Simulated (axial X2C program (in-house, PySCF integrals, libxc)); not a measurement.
## Spin–orbit effects down a group: molecules with Li (ions), MP2

All values come from calculations with an axial X2C code built on PySCF integrals, spin-free (one-electron X2C) or two-component (2c: spin–orbit coupling with atomic mean-field Coulomb and Gaunt terms, which also bring small scalar terms), in Dyall basis sets with cores contracted in-house; open shells are unrestricted.

Basis sets: At dyall-acv3z, Br dyall-acv3z, F dyall-av3z, I dyall-acv3z, Li dyall-av3z. Frozen shells (counts by l): LiF⁻ F 1s, Li 1s, 9 electrons correlated; LiBr⁻ Br 3s2p1d, Li 1s, 9 electrons correlated; LiI⁻ I 4s3p2d, Li 1s, 9 electrons correlated; LiAt⁻ At 5s4p3d1f, Li 1s, 9 electrons correlated. Where the outer core of a metal is frozen, bonds come out longer and ionisation energies lower.

```json
{"molecule": "LiF⁻", "spin-free state": "M_S = 1/2, Λ = 0", "Re (Å)": "1.637", "ωe (cm⁻¹)": "759.7", "De (eV)": "2.85", "2c state": "Ω = 1/2", "Re 2c (Å)": "1.637", "ωe 2c (cm⁻¹)": "759.6", "De 2c (eV)": "2.85"}
{"molecule": "LiBr⁻", "spin-free state": "M_S = 1/2, Λ = 0", "Re (Å)": "2.319", "ωe (cm⁻¹)": "420.3", "De (eV)": "1.54", "2c state": "Ω = 1/2", "Re 2c (Å)": "2.320", "ωe 2c (cm⁻¹)": "419.8", "De 2c (eV)": "1.54"}
{"molecule": "LiI⁻", "spin-free state": "M_S = 1/2, Λ = 0", "Re (Å)": "2.584", "ωe (cm⁻¹)": "351.5", "De (eV)": "1.25", "2c state": "Ω = 1/2", "Re 2c (Å)": "2.586", "ωe 2c (cm⁻¹)": "350.0", "De 2c (eV)": "1.24"}
{"molecule": "LiAt⁻", "spin-free state": "M_S = 1/2, Λ = 0", "Re (Å)": "2.684", "ωe (cm⁻¹)": "325.2", "De (eV)": "1.16", "2c state": "Ω = 1/2", "Re 2c (Å)": "2.703", "ωe 2c (cm⁻¹)": "314.3", "De 2c (eV)": "1.12"}
```

(1) Work out the shifts from the spin-free to the two-component result.

Fragments in 2c: F- + Li, Br- + Li, I- + Li, At- + Li. Each entry is the lowest single determinant of a limited PBE0 search at one distance. De goes to single-determinant-based atoms at the same level (for ions the charge split of lowest energy) and is withheld (n/a) where an atom does not fit its ground term or J level. Main or longest-lived isotopes.

Results:

(1) 

```csv
molecule,2c state,ΔRe (Å),Δωe (cm⁻¹),ΔDe (eV)
LiF⁻,Ω = 1/2,0.000,-0.1,0.00
LiBr⁻,Ω = 1/2,0.001,-0.5,0.00
LiI⁻,Ω = 1/2,0.002,-1.5,-0.01
LiAt⁻,Ω = 1/2,0.019,-10.9,-0.04
```

Shifts of one unit in the last digit are rounding.

Cost: 8 timed runs behind this (inputs of 2 atoms) took 1.4 to 28 s of wall time each (median 6.8 s), on one thread of Arm Neoverse V1 or Intel Xeon 6975P-C (Granite Rapids), where recorded. Some hosts were shared with other jobs.
